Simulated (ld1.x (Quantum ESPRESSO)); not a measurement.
Results of a calculation; reference values are marked as such.
**Pseudopotentials across the periodic table**

Generated with ld1.x 7.5 (TM, RRKJ, ultrasoft, PAW), atompaw 4.2 or ONCVPSP 4.0.1. The cutoff is in Ry: for ld1.x and atompaw files where the sum of valence levels is converged to 10 mRy in a Bessel basis, for ONCV files where the hardest occupied wave has 1 mHa per electron of residual kinetic energy. The error is the largest all-electron minus pseudo excitation energy over each file’s own test configurations (ionisations up to +4, promotions, holes and added fractions of an electron), all of which were solved. The labels leave out finer settings (local radius, basis sizes, second energies), which also bear on the numbers. Spin-polarised tests are not counted. The rows are a selection from randomly drawn settings: files with unsolved tests, undetermined cutoffs or missed reference levels are left out.

A true bound ghost makes a file unfit for plane-wave use even where its test errors are small: the radial tests pick states by their node count and pass the ghost by.

```tsv
element	potential	cutoff (Ry)	largest error (meV)	bound ghosts
As	RRKJ, LDA (PZ), scalar-relativistic, rc 1.35/2.15/1.95 (spd), local s, core correction yes, reference 4s1.5 4p3.5	35	-225	d
In	TM, LDA (PZ), fully relativistic, rc 1.90/2.50/1.50 (spd), local p, core correction yes, reference 4d10 5s2 5p0	80	-49	none
Sn	ultrasoft, PBE, scalar-relativistic, rc 2.05/2.10/2.40 (spd), local smoothed, core correction yes, reference 5s1.75 5p2.25	8	-69	none
Sb	PAW, PBE, scalar-relativistic, rc 2.10/2.50/1.30 (spd), local smoothed, core correction yes, reference 4d10 5s2 5p1	90	-71	none
Sb	ultrasoft, PBE, scalar-relativistic, rc 2.05/2.20/2.10 (spd), local smoothed, core correction no, reference 5s2 5p3	8	-21	none
Pt	TM, PBE, non-relativistic, rc 2.56/3.14/1.18 (spd), local s, core correction yes, reference 5d9 6s0.75 6p0	40	-140	none
Au	TM, BLYP, non-relativistic, rc 1.35/1.30/1.50 (spd), local p, core correction yes, reference 5s2 5p6 5d9 6s0 6p0	120	+254	none
Pu	ultrasoft, PBE, scalar-relativistic, rc 2.15/2.45/3.10/1.75 (spdf), local smoothed, core correction no, reference 5f5 6s2 6p6 6d0 7s0 7p0	45	+43	none
```

Question: Fill in the row for Hf: PAW, Wu–Cohen, scalar-relativistic, rc 2.75/4.65/3.40 (spd), local smoothed, core correction yes, reference 5d2 6s2 6p0.

Answer: cutoff 8 Ry, largest error -366 meV, bound ghosts: none.

Question: Fill in the row for Co: PAW, Wu–Cohen, scalar-relativistic, rc 2.40/1.25/1.50 (spd), local smoothed, core correction yes, reference 3p6 3d7 4s1.5 4p0.

Answer: cutoff 70 Ry, largest error -22 meV, bound ghosts: none.

Cost: 10 timed runs behind this took 1.3 to 3.8 s of wall time each (median 2.4 s), on one thread (processor not recorded).
